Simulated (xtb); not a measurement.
The xtb input:
```
$ xtb mol.xyz --gfn 2 --uhf 1 --opt vtight --json

# file mol.xyz
2

Si     0.03900185    -0.07438249    -0.76002162
H     -0.09661547     0.04958049     0.77942323
```

Q: What total energy at the end of the optimisation does GFN2-xTB (xtb) give?

A: -2.1137 Eh

Q: Predict the dipole moment from GFN2-xTB.

A: 0.29 D
